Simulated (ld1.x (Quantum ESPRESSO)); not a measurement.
## Configuration tests for As (Z = 33) (RRKJ)

```
Element                 : As (Z = 33)
Generator               : ld1.x (Quantum ESPRESSO) 7.5
Type                    : norm-conserving RRKJ (Kleinman–Bylander form)
Functional              : PW91
Relativity              : scalar-relativistic
Frozen core             : [Ne]
Valence charge          : 23
Reference configuration : 3s2 3p6 3d10 4s2 4p1 (charge +2)
Partial waves           : 3s (bound): rc 0.80 bohr; 3d (bound): rc 0.85 bohr; 3p (bound): rc 0.55 bohr
Local potential         : the p channel
Core correction         : a·sin(br)/r model core inside 0.30 bohr
rho0                    : 0.02
```

Occupied shells without a wave of their own: 4p, 4s. They enter only through the test configuration that unscreens the potential, and ld1.x also counts them in the model core charge.

Energies are relative to the spin-unpolarised reference configuration 3s2 3p6 3d10 4s2 4p1; without spin polarisation the order of configurations can differ from experiment. The frozen-core shift is the all-electron ΔE with the core orbitals held at their reference shape minus the fully relaxed ΔE.

ld1.x takes every shell without a wave as core, so the model core holds the 4p, 4s electrons as well and exchange and correlation see them twice. This cancels in the reference configuration, but the file is broken for other ones, and its errors say nothing about a proper core correction.

```json
{"valence configuration": "3s2 3p6 3d10 4s2 4p3", "charge": "0", "ΔE all-electron (eV)": "-27.206", "error AE − PS (meV)": "-381", "frozen-core shift (meV)": "-1.9"}
{"valence configuration": "3s2 3p6 3d10 4s2 4p2", "charge": "+1", "ΔE all-electron (eV)": "-17.999", "error AE − PS (meV)": "-99", "frozen-core shift (meV)": "-1.4"}
{"valence configuration": "3s2 3p6 3d10 4s2 4p0", "charge": "+3", "ΔE all-electron (eV)": "27.810", "error AE − PS (meV)": "-236", "frozen-core shift (meV)": "+2.2"}
{"valence configuration": "3s1 3p6 3d10 4s2 4p3", "charge": "+1", "ΔE all-electron (eV)": "174.065", "error AE − PS (meV)": "-334", "frozen-core shift (meV)": "+26"}
{"valence configuration": "3s2 3p5 3d10 4s2 4p3", "charge": "+1", "ΔE all-electron (eV)": "117.267", "error AE − PS (meV)": "-333", "frozen-core shift (meV)": "+32"}
{"valence configuration": "3s2 3p6 3d10 4s2 4p2.5", "charge": "+0.5", "ΔE all-electron (eV)": "-23.625", "error AE − PS (meV)": "-226", "frozen-core shift (meV)": "-1.8"}
{"valence configuration": "3s2 3p6 3d10 4s2 4p3.3", "charge": "-0.3", "ΔE all-electron (eV)": "-28.454", "error AE − PS (meV)": "-480", "frozen-core shift (meV)": "-2.0"}
```

A variational frozen-core shift is positive and of second order in the change. This column holds negative values, so the frozen-core run of ld1.x carries numerical noise or an error of first order here, and the column gives no more than the rough size of the effect.

Run time: the calculation behind this took 2.1 s of wall time on one thread (processor not recorded).
